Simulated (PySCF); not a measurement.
**Gas-phase XPS of `C[P+]1(C)CCSCC1`, computed**

Species: C6H14PS (charge +1).
Geometry (PBE0-D3(BJ)/def2-SVP, Å), atoms numbered from 1 in this order:
```xyz
22
C6H14PS angstrom
C     -1.916    0.803   -1.263
P     -0.641    0.169   -0.168
C     -1.385   -0.341    1.390
C      0.187   -1.246   -0.939
C      1.466   -1.650   -0.206
S      2.730   -0.354   -0.182
C      1.862    0.883    0.816
C      0.608    1.444    0.145
H     -1.463    1.118   -2.214
H     -2.661    0.017   -1.459
H     -2.415    1.665   -0.796
H     -0.617   -0.735    2.070
H     -2.134   -1.126    1.204
H     -1.877    0.521    1.865
H      0.421   -0.954   -1.976
H     -0.540   -2.076   -0.982
H      1.258   -1.999    0.819
H      1.929   -2.498   -0.734
H      2.584    1.699    0.963
H      1.644    0.478    1.818
H      0.136    2.230    0.760
H      0.865    1.890   -0.830
```

The calculation used PySCF, delta-SCF UKS SCAN, pcX-2 on the ionised atom, pcseg-1 elsewhere, spin-free X2C. Each binding energy is the total energy of the core-ionised species, with the hole localised on one atom, minus that of the ground state; both are solved self-consistently, so orbital relaxation is included.

What binding energy does each computed site have?

```tsv
atom(s)	bonded to	level	binding energy (eV)	2p1/2 (eV)	above the level's lowest (eV)	count
C1/C3	3 H and P	C 1s	295.63	–	+0.27	2
P2	4 C	P 2p3/2	142.65	143.53	0.00	1
P2	4 C	P 1s	2156.35	–	0.00	1
C4/C8	C, 2 H and P	C 1s	295.46	–	+0.10	2
C5/C7	S, C and 2 H	C 1s	295.36	–	0.00	2
S6	2 C	S 1s	2480.70	–	0.00	1
```

The listed C 1s values span 0.27 eV, from C5/C7 (bonded to S, C and 2 H) to C1/C3 (bonded to 3 H and P). The widest gap between neighbouring values is 0.17 eV, between 295.46 and 295.63 eV. Summing the Pauling electronegativity differences to the bonded atoms, each weighted by its formal bond order, gives -0.67 for the lowest site and -1.41 for the highest; the largest sum, -0.67, belongs to C5/C7, 0.27 eV below the top. The smallest sum, -1.41, belongs to C1/C3, 0.27 eV above the lowest.

Which effective nuclear charge Zeff reproduces each element's mean 1s value in the hydrogen-like formula E = 13.606 eV × Zeff²?

C (Z = 6): mean 295.5 eV, Zeff = 4.66, Z − Zeff = 1.34; P (Z = 15): mean 2156.4 eV, Zeff = 12.59, Z − Zeff = 2.41; S (Z = 16): mean 2480.7 eV, Zeff = 13.50, Z − Zeff = 2.50. Means run over the listed sites, weighted by atom count.

Topologically equivalent atoms share the value of their first member; where this conformer doesn't relate them by symmetry, their own values could differ. Not every level is listed. 2p3/2 and 2p1/2 are the ΔSCF energy of one spin-free 2p hole plus the eigenvalues of a spin–orbit and ligand-field matrix of the shell. 2p1/2 minus 2p3/2 (ligand field included): P 0.89 eV. The species carries charge +1, so core ionisation leaves charge +2. The structure is a single PBE0-D3(BJ)/def2-SVP conformer in the gas phase; no vibrational or solvent corrections.

Timing: the PySCF run behind this (22 atoms in its input) took 4.5 min on one thread of Arm Neoverse N1, with a peak memory of 0.66 GiB. The host was shared, so the time is rough.
